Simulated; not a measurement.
Relaxations of different proposals for one formula. Tellurium hexafluoride, drawn as F[Te](F)(F)(F)(F)F. Multiplicity 1 throughout.

Atoms are numbered as in this geometry, which each start damages in one way:

```xyz
7

F      0.9971    -1.4695    -0.6220
Te    -0.0017     0.0017    -0.0012
F      1.3299     1.1612    -0.6586
F     -1.3040    -1.1696     0.6857
F     -0.9120     0.0566    -1.6432
F      0.8846    -0.0665     1.6583
F     -0.9941     1.4861     0.5811
```
Charge 0, spin multiplicity 1.

Method: PBE0/def2-TZVP with def2 ECPs, restricted as run.

```json
[
 {"": "A", "start": "bond Te2-F5 stretched by 0.5 A", "first stationary point": "minimum", "final structure": "same bonds", "point group": "Oh", "ΔE (kcal/mol)": "0.0"},
 {"": "B", "start": "positions of Te2 and F5 exchanged", "first stationary point": "very flat minimum", "final structure": "complex of F4Te + F2 (closest contact F···F 3.1 Å), FF.F[Te](F)(F)F", "point group": "C1 (nearly Cs)", "ΔE (kcal/mol)": "101.1"},
 {"": "C", "start": "all coordinates scaled by 1.25", "first stationary point": "minimum", "final structure": "same bonds", "point group": "Oh", "ΔE (kcal/mol)": "0.0"},
 {"": "D", "start": "all coordinates scaled by 0.88", "first stationary point": "minimum", "final structure": "same bonds", "point group": "Oh", "ΔE (kcal/mol)": "0.0"}
]
```

ΔE is the electronic energy of the final structure above the lowest one found. Bonds are judged by distance (1.2 times the sum of covalent radii, 1.32 for bridging hydrogen, 1.5 where pieces are held stiffly; atoms across a flat four-ring of two O, N, S or halogen bridges, and doubly bridged s-block atoms, are not joined). An optimiser finds the nearest stationary point, so a lower structure may exist.
B: Distances between the pieces and their soft modes are only loosely converged.
